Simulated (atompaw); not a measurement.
# How hard is this potassium PAW (atompaw) potential?

* Element: potassium (K)
* Generator: atompaw 4.2.0.5
* Type: PAW
* Functional: LDA (PW92)
* Relativity: scalar-relativistic
* Frozen core: [Ne]
* Valence charge: 9
* Reference configuration: 3s2 3p6 4s1 4p0
* Partial waves: 3s (bound); 4s (bound); 3p (bound); 4p (bound, empty); 3d channel at -0.1 Ry
* Local potential: troulliermartins scheme with l = 3 at 0.5 Ry, radius 1.75 bohr
* Core correction: smooth core density matched at 1.70 bohr
* Augmentation charge: sinc compensation charge, radius 1.85 bohr; PAW radius 2.25 bohr; waves and projectors: bloechl

The pseudo-atom Hamiltonian at the reference potential is diagonalised in spherical Bessel functions j_l(qr) that vanish at 20 bohr, with q² up to the cutoff. All-electron valence levels (Ry): 3s -2.5858, 4s -0.1784, 3p -1.3846, 4p -0.0616.

Problem. How do the lowest levels (Ry) of each channel move with the cutoff, and are there ghosts?

Solution.

| cutoff (Ry) | s #1 | s #2 | p #1 | p #2 | p #3 | d #1 | f #1 | Σ f·Δε (mRy) |
| --- | --- | --- | --- | --- | --- | --- | --- | --- |
| 8 | -2.2599 | -0.1700 | -0.8627 | -0.0426 | 0.0645 | 0.0187 | 0.0872 | 3791.7 |
| 15 | -2.5446 | -0.1774 | -1.2493 | -0.0570 | 0.0545 | 0.0155 | 0.0872 | 895.4 |
| 25 | -2.5821 | -0.1783 | -1.3717 | -0.0609 | 0.0521 | 0.0119 | 0.0872 | 85.4 |
| 45 | -2.5848 | -0.1784 | -1.3842 | -0.0614 | 0.0518 | 0.0105 | 0.0872 | 4.5 |
| 60 | -2.5857 | -0.1784 | -1.3845 | -0.0614 | 0.0518 | 0.0105 | 0.0872 | 1.0 |
| 90 | -2.5858 | -0.1784 | -1.3846 | -0.0614 | 0.0518 | 0.0105 | 0.0872 | 0.0 |
| 400 | -2.5858 | -0.1784 | -1.3846 | -0.0614 | 0.0518 | 0.0105 | 0.0872 | 0.0 |

Result: no extra level below or beside the all-electron valence levels (s, p, d, f tested); 10 mRy is reached at 35 Ry and 1 mRy at 70 Ry.

The atompaw run behind this took 3.2 s on one thread (processor not recorded).
